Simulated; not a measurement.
SiC4. The state is a singlet with charge 0. Geometry r2SCAN-D4/def2-SVP; atoms count from 1.

```xyz
5

Si   -1.971   -0.002   -2.151
C    -0.818   -0.003   -0.889
C     0.049   -0.001    0.056
C     0.932    0.001    1.018
C     1.808    0.005    1.966
```

The structure comes from a short search, and lower isomers may exist.

Estimate the Mulliken populations from the PBE0/def2-TZVP orbitals of the program.


```json
{"atom": "Si1", "charge (e)": "0.33"}
{"atom": "C2", "charge (e)": "-0.04"}
{"atom": "C3", "charge (e)": "-0.06"}
{"atom": "C4", "charge (e)": "0.09"}
{"atom": "C5", "charge (e)": "-0.32"}
```
Mulliken values and Mayer orders depend strongly on the basis.

And the Mayer bond orders between bonded heavy atoms (over 0.3)?

Si1–C2 1.52 (1.71 Å); C2–C3 2.14 (1.28 Å); C3–C4 1.91 (1.31 Å); C4–C5 1.37 (1.29 Å). Values over 0.3 also appear between atoms too far apart for a bond (Si1–C3 0.34 at 2.99 Å); they arise where an orbital or an unpaired electron spreads over both atoms.
